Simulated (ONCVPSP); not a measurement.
# Pseudopotential generation for Ni (Z = 28): ONCV, PBE, fully relativistic.

| Quantity | Value |
| --- | --- |
| Element | Ni (Z = 28) |
| Generator | ONCVPSP 4.0.1 |
| Type | optimised norm-conserving Vanderbilt (ONCV) |
| Functional | PBE |
| Relativity | fully relativistic |
| Frozen core | [Ne] |
| Valence charge | 18 |
| Reference configuration | 3s2 3p6 3d8 4s1.75 4p0.25 |
| Partial waves | 3s+4s: rc 1.35 bohr, ncon 4, nbas 8, qcut 7.3 1/bohr, 2 projectors; 3p+4p: rc 1.50 bohr, ncon 4, nbas 7, qcut 9.3 1/bohr, 2 projectors; 3d: rc 1.25 bohr, ncon 3, nbas 8, qcut 10.6 1/bohr, 1 projector |
| Local potential | polynomial inside 0.95 bohr (lpopt 5, dvloc0 0 Ha) |
| Core correction | Teter function, fcfact 4.25, rcfact 1.4 |

Open shells are filled in proportion to 2j + 1.

All-electron outer shells of the reference configuration (PBE, scalar-relativistic, ld1.x):

```tsv
shell	level (eV)	outermost node (bohr)	outermost maximum (bohr)
2s	-982.35	0.07	0.21
2p	-845.20	–	0.16
3s	-111.60	0.30	0.64
3p	-71.93	0.27	0.65
3d	-9.40	–	0.63
4s	-5.99	0.92	2.21
4p	-1.49	1.00	3.14
```

Question: Does the generator finish with these settings?

Answer: Yes, a potential is produced and its reference levels are reproduced.

Question: Estimate the cutoffs (Ha) at which the residual kinetic energy of the hardest occupied pseudo-wave falls to 1 and 0.1 mHa per electron.

Answer: 50 Ha and 59 Ha.

Question: What does a ghost test show?

Answer: No bound ghost flagged; GHOST(+) flags only above 600 eV.

Question: Which valence shell sets the plane-wave cutoff?

Answer: 3d: 50 Ha for 1 mHa per electron, against 33 Ha for 3p.

Its largest configuration-test error is +2.3 meV (3s2 3p6 3d9 4s1 4p0). 1 of 4 tests not solved or not reliable.

Time and hardware: the ONCVPSP run behind this took 6.2 s (wall time) on one thread (processor not recorded).
